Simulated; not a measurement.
These are the eigenvalues of the occupied orbitals of an atom or ion with whole-number occupations (hartree). Method: Dirac Kohn-Sham, PBE, spin-unpolarised, spherical densities, point nucleus; computed with a radial shooting solver on a logarithmic mesh with Libxc functionals.

| orbital | eigenvalue |
|---|---|
| 1s1/2 | -5374.838 |
| 2s1/2 | -1041.624 |
| 2p1/2 | -1006.578 |
| 2p3/2 | -779.8272 |
| 3s1/2 | -270.7553 |
| 3p1/2 | -254.9755 |
| 3p3/2 | -201.4494 |
| 3d3/2 | -177.7214 |
| 3d5/2 | -167.5439 |
| 4s1/2 | -72.88393 |
| 4p1/2 | -65.61317 |
| 4p3/2 | -51.01725 |
| 4d3/2 | -39.86054 |
| 4d5/2 | -37.29106 |
| 4f5/2 | -22.58880 |
| 4f7/2 | -21.87082 |
| 5s1/2 | -17.17574 |
| 5p1/2 | -14.17263 |
| 5p3/2 | -10.36329 |
| 5d3/2 | -6.05092 |
| 5d5/2 | -5.49150 |
| 6s1/2 | -2.81335 |
| 6p1/2 | -1.92489 |
| 6p3/2 | -1.34954 |
| 5f5/2 | -0.78072 |
| 5f7/2 | -0.70182 |

Which element is it, and in what charge state? The configuration may be excited. Open shells, if any, fill j = l - 1/2 first.

Answer. Z = 101, mendelevium, charge +2: Md2+ in [Rn] 5f13. The list shows which subshells hold electrons but not how many an open one holds; the 1s level, -5374.8 hartree, gives Z - s = 103.7 by -(Z - s)^2/2, which with screening and relativity narrows Z to a few neighbours, and the depths of the outer levels then fix element, charge and occupations together.

The calculation behind this took 0.2 s of wall time on one thread (processor not recorded).
